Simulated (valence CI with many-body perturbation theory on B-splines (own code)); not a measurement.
# Th19+: calculated level list

Method: valence CI with perturbative core correlation (CI+MBPT): three valence electrons over a frozen Dirac-Fock core [Xe] 4f14, radial functions for each j: 7 s, 7 p, 8 d, 6 f, 4 g, 1 h, with the one-electron correlation potential Σ1 (screened to all orders), the two-electron term Σ2, the three-electron term Σ3, Breit, model QED; selected single and double excitations, second order for the rest, scaled by the run's own slope (own B-spline code, finite nucleus).

No measured spectrum was set against this ion. As an estimate, terms of the open shell hold to 2 to 4 % of their energy, and close levels can change places. Excitations out of the core, of the other parity, are not computed and may begin above about 72.4 eV (a cautious bound); beyond it only levels of the ground parity were kept, without lifetimes.

Levels 1 to 35 of 35, with energies above the lowest level, (5d3/2^3) J=3/2. "Leading %" is the weight of the configuration and term that name the level; weights of strongly mixed levels are sums over their largest components and can fall short. In the jj column 3d3/2^4 stands for four electrons in 3d with j = 3/2. Lifetimes count E1, E2, E3, M1 and M2 decay at the calculated energies, and are blank where another channel may lead or the interval is too uncertain; long ones can be off by a factor of two.

| No. | Configuration | Term | J | E (cm⁻¹) | Leading % | Second component | g | Lifetime | Leading jj |
| --- | --- | --- | --- | --- | --- | --- | --- | --- | --- |
| 1 | 5d³ | ⁴F | 3/2 | 0 | 52 | 34 % 5d³ ²D | 0.676 |  | 5d3/2^3 (96 %) |
| 2 | 5d³ | ⁴F | 5/2 | 56701 | 85 | 13 % 5d³ ²D | 1.053 | 207 μs | 5d3/2^2 5d5/2 (98 %) |
| 3 | 5d³ | ⁴P | 3/2 | 67149 | 40 | 30 % 5d³ ²P | 1.220 | 250 μs | 5d3/2^2 5d5/2 (97 %) |
| 4 | 5d³ | ²G | 7/2 | 72928 | 45 | 41 % 5d³ ⁴F | 1.066 | 13.8 ms | 5d3/2^2 5d5/2 (93 %) |
| 5 | 5d³ | ²H | 9/2 | 74914 | 42 | 42 % 5d³ ²G | 1.058 | 16.1 s | 5d3/2^2 5d5/2 (98 %) |
| 6 | 5d³ | ⁴P | 1/2 | 75364 | 61 | 39 % 5d³ ²P | 1.880 | 658 μs | 5d3/2^2 5d5/2 (99 %) |
| 7 | 5d³ | ⁴P | 5/2 | 108500 | 48 | 32 % 5d³ ²D | 1.328 | 982 μs | 5d3/2^2 5d5/2 (87 %) |
| 8 | 5d³ | ⁴F | 7/2 | 129490 | 58 | 39 % 5d³ ²G | 1.097 | 101 μs | 5d3/2 5d5/2^2 (96 %) |
| 9 | 5d³ | ⁴F | 9/2 | 136420 | 53 | 42 % 5d³ ²H | 1.141 | 177 μs | 5d3/2 5d5/2^2 (95 %) |
| 10 | 5d³ | ⁴P | 3/2 | 143740 | 41 | 39 % 5d³ ²D | 1.138 | 78.4 μs | 5d3/2 5d5/2^2 (99 %) |
| 11 | 5d³ | ²P | 1/2 | 148150 | 60 | 39 % 5d³ ⁴P | 1.453 | 126 μs | 5d3/2 5d5/2^2 (99 %) |
| 12 | 5d³ | ²D | 5/2 | 152560 | 44 | 28 % 5d³ ⁴P | 1.228 | 168 μs | 5d3/2 5d5/2^2 (87 %) |
| 13 | 5d³ | ²H | 11/2 | 152640 | 100 |  | 1.089 | 405 μs | 5d3/2 5d5/2^2 (100 %) |
| 14 | 5d³ | ²D | 5/2 | 163460 | 46 | 39 % 5d³ ²F | 1.107 | 247 μs | 5d3/2 5d5/2^2 (96 %) |
| 15 | 5d³ | ²F | 7/2 | 166520 | 83 | 16 % 5d³ ²G | 1.102 | 303 μs | 5d3/2 5d5/2^2 (97 %) |
| 16 | 5d³ | ²D | 3/2 | 194470 | 65 | 27 % 5d³ ²P | 0.969 | 118 μs | 5d3/2 5d5/2^2 (84 %) |
| 17 | 5d³ | ²G | 9/2 | 208130 | 53 | 32 % 5d³ ⁴F | 1.150 | 79.8 μs | 5d5/2^3 (97 %) |
| 18 | 5d³ | ²D | 3/2 | 231110 | 58 | 30 % 5d³ ²P | 1.055 | 75.7 μs | 5d5/2^3 (84 %) |
| 19 | 5d³ | ²D | 5/2 | 247730 | 64 | 22 % 5d³ ²F | 1.163 | 53.8 μs | 5d5/2^3 (93 %) |
| 20 | 5d²6s | ⁴F | 3/2 | 849940 | 79 | 19 % 5d²6s ²D | 0.494 |  | 5d3/2^2 6s (98 %) |
| 21 | 5d²6s | ⁴F | 5/2 | 855600 | 42 | 33 % 5d²6s ²F | 1.026 |  | 5d3/2^2 6s (98 %) |
| 22 | 5d²6s | ⁴P | 1/2 | 887110 | 59 | 24 % 5d²6s ²S | 2.172 |  | 5d3/2^2 6s (96 %) |
| 23 | 5d²6s | ⁴F | 7/2 | 918100 | 85 | 14 % 5d²6s ²F | 1.221 |  | 5d3/2 5d5/2 6s (99 %) |
| 24 | 5d²6s | ⁴F | 5/2 | 922290 | 54 | 37 % 5d²6s ²F | 0.994 |  | 5d3/2 5d5/2 6s (98 %) |
| 25 | 5d²6s | ⁴P | 3/2 | 935420 | 75 | 15 % 5d²6s ²D | 1.483 |  | 5d3/2 5d5/2 6s (99 %) |
| 26 | 5d²6s | ⁴P | 5/2 | 935710 | 49 | 26 % 5d²6s ²F | 1.303 |  | 5d3/2 5d5/2 6s (99 %) |
| 27 | 5d²6s | ²G | 9/2 | 939360 | 57 | 42 % 5d²6s ⁴F | 1.204 |  | 5d3/2 5d5/2 6s (94 %) |
| 28 | 5d²6s | ²P | 3/2 | 943380 | 49 | 24 % 5d²6s ²D | 1.189 |  | 5d3/2 5d5/2 6s (97 %) |
| 29 | 5d²6s | ²G | 7/2 | 945050 | 67 | 31 % 5d²6s ²F | 0.973 |  | 5d3/2 5d5/2 6s (98 %) |
| 30 | 5d²6s | ²P | 1/2 | 948010 | 73 | 26 % 5d²6s ⁴P | 1.195 |  | 5d3/2 5d5/2 6s (98 %) |
| 31 | 5d²6s | ⁴F | 9/2 | 997820 | 57 | 42 % 5d²6s ²G | 1.238 |  | 5d5/2^2 6s (94 %) |
| 32 | 5d²6s | ²F | 7/2 | 1006200 | 55 | 32 % 5d²6s ²G | 1.071 |  | 5d5/2^2 6s (97 %) |
| 33 | 5d²6s | ²D | 5/2 | 1010000 | 50 | 44 % 5d²6s ⁴P | 1.358 |  | 5d5/2^2 6s (100 %) |
| 34 | 5d²6s | ²P | 3/2 | 1016500 | 48 | 42 % 5d²6s ²D | 1.095 |  | 5d5/2^2 6s (98 %) |
| 35 | 5d²6s | ²S | 1/2 | 1052700 | 75 | 14 % 5d²6s ⁴P | 1.968 |  | 5d5/2^2 6s (96 %) |

The ionisation energy to 5d² ³F2 of the next ion comes out as 452.68 eV (NIST: 451 ± 4 eV (theoretical)). All 35 levels together are meant to be complete up to 583570 cm⁻¹.

The calculation behind this took 75 s (wall time) on one thread of Intel Xeon at 2.3 GHz. The host was shared with other jobs, which can slow a run.
